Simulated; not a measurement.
A set of 12 reactions (group exchange), with CCSD(T)/CBS values in kJ/mol:

| reaction | ΔE |
| --- | --- |
| `C#C[SiH2]S` + `CCS` → `C#CCCS` + `[SiH3]S` | 55.9 |
| `CO[SiH](F)C#N` + `c1ccncc1` → `N#Cc1cccnc1` + `CO[SiH2]F` | 52.1 |
| `C[Si](C)(F)[SeH]` + `N#CC=O` → `C[Si](C)(F)C#N` + `O=C[SeH]` | -5.8 |
| `C#C[O][SbH2]` + `BO` → `O[BH][SbH2]` + `C#CO` | 13.7 |
| `N=C([SiH3])O[SiH3]` + SiH₄ → `N=C([SiH3])[SiH3]` + `O[SiH3]` | 8.4 |
| `[CH3][GeH]([CH3])[C]#N` + `CO[SiH](F)OC` → `CO[Si](F)(C#N)OC` + `[CH3][GeH2][CH3]` | -2.9 |
| `C[O][GeH]([OH])[O]C` + `C#COC` → `CC#COC` + `C[O][GeH]([OH])[OH]` | -70.4 |
| `C=[CH][SnH2][CH]=C` + `CS[SiH3]` → `C=CCS[SiH3]` + `C=[CH][SnH3]` | 11.6 |
| `B[CH](Cl)[GaH2]` + `C1[CH2][GeH2][CH2]1` → `[GaH2][CH]1C[CH2][GeH2]1` + `BCCl` | 38.0 |
| `[SiH3][SiH2][InH2]` + `ClCBr` → `[SiH3]C(Cl)Br` + `[SiH3][InH2]` | 18.1 |
| `N=C(O)CCO` + BH₃ → `BCO` + `CC(=N)O` | -34.3 |
| `[NH2][GeH2][SiH2]F` + SiH₄ → `F[SiH2][SiH3]` + `[NH2][GeH3]` | 12.0 |

Computed with an electronic-structure code on PBE0-D4/def2-TZVP structures; ΔE is electronic, products minus reactants. CBS: MP2 limit from def2 TZ/QZ plus the TZ coupled-cluster correction, frozen cores. This one scheme is used for every species. Functionals use def2-TZVPP. Elements past krypton have def2 core potentials. For Br, Ga, Ge, In, Sb, Se, Sn outer-core shells are correlated without core-valence functions, which leaves a few kJ/mol of doubt a bond. Scalar relativity is left out up to krypton. One conformer a species, not always the lowest. Close contacts that the SMILES don't draw, and that count in the energies: Ga···Cl 2.52 Å in `B[CH](Cl)[GaH2]`; O···B 1.68 Å in `BCO`.

Question: Give the mean, mean absolute and largest difference (level minus CCSD(T)/CBS, kJ/mol) for: PBE0-D4, ωB97X-V, ωB97M-V, B2PLYP, PBE, r2SCAN, PBE0, HF/def2-TZVPP, MP2/def2-TZVPP, CCSD(T)/def2-TZVPP, HF/def2-QZVPP, MP2/def2-QZVPP, SCS-MP2/def2-QZVPP, MP2/CBS(def2). (Estimate.)

Answer: The calculation gave: 
| level | mean | mean absolute | largest |
| --- | --- | --- | --- |
| PBE0-D4 | -2.4 | 6.9 | 11.9 |
| ωB97X-V | -0.2 | 4.0 | 12.4 |
| ωB97M-V | -0.6 | 3.2 | 8.7 |
| B2PLYP | -0.1 | 3.4 | 7.9 |
| PBE | -3.0 | 9.4 | -20.8 |
| r2SCAN | -1.4 | 7.0 | 13.1 |
| PBE0 | -2.8 | 7.5 | 13.2 |
| HF/def2-TZVPP | 2.2 | 7.4 | 26.6 |
| MP2/def2-TZVPP | -0.5 | 2.6 | -4.8 |
| CCSD(T)/def2-TZVPP | 0.1 | 2.0 | 4.7 |
| HF/def2-QZVPP | 2.3 | 7.7 | 26.6 |
| MP2/def2-QZVPP | -0.5 | 2.1 | -5.5 |
| SCS-MP2/def2-QZVPP | 0.4 | 2.7 | 9.3 |
| MP2/CBS(def2) | -0.6 | 2.1 | -6.5 |

The largest T1 diagnostic in the set is 0.016, for `N#CC=O` (customary mark 0.02).

CCSD(T)/CBS is a level of theory with its own doubt, and the functionals carry their triple-zeta basis error, so these figures describe this set and don't rank the functionals.

Wall-clock times of runs on species here (4 to 14 atoms): PBE0-D4/def2-TZVPP single point (47 runs), 0.45 to 24 s each on 2 to 4 threads, plus one NVIDIA H100 GPU for 6 of the runs; wB97M-V/def2-TZVPP single point (47 runs), 1.5 to 57 s each on 2 to 4 threads, plus one NVIDIA H100 GPU for 6 of the runs; PBE0-D4/def2-TZVP relaxation (47 runs), 2 s to 2.5 min each on 2 to 4 threads, plus one NVIDIA H100 GPU for 6 of the runs; PBE0-D4/def2-TZVP vibrational analysis (36 runs), 3.5 s to 4.3 min each on 2 to 4 threads, plus one NVIDIA H100 GPU for 3 of the runs. They ran on various AMD EPYC, Arm Neoverse and Intel Xeon processors (where recorded). Some hosts and some GPUs were shared, so the times are rough. The program was a development build.
